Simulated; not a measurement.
Question: The darmstadtium ion Ds21+ is in [Hg] 5f(5/2: 6, 7/2: 3). Method: Dirac Kohn-Sham, relativistic LDA (MacDonald-Vosko exchange, VWN5 correlation), spin-unpolarised, spherical densities, finite nucleus; Fermi nuclear charge, rms radius of each element as measured or else 0.836 A^(1/3) + 0.57 fm; computed with a radial shooting solver on a logarithmic mesh with Libxc functionals. Sub-shells are occupied by j as written (lower j first in brackets). One electron is removed from 5d5/2, 6s1/2, 5f5/2, 5f7/2 in turn, with full relaxation. Which removal costs least, and what does each cost?

Answer: 5f7/2 505.28 eV; 5f5/2 512.36 eV; 6s1/2 538.62 eV; 5d5/2 694.68 eV. The 5f7/2 electron leaves first.

Run times: 5 timed runs behind this needed 0.12 to 0.13 s of wall time each (median 0.13 s), on one thread (processor not recorded).
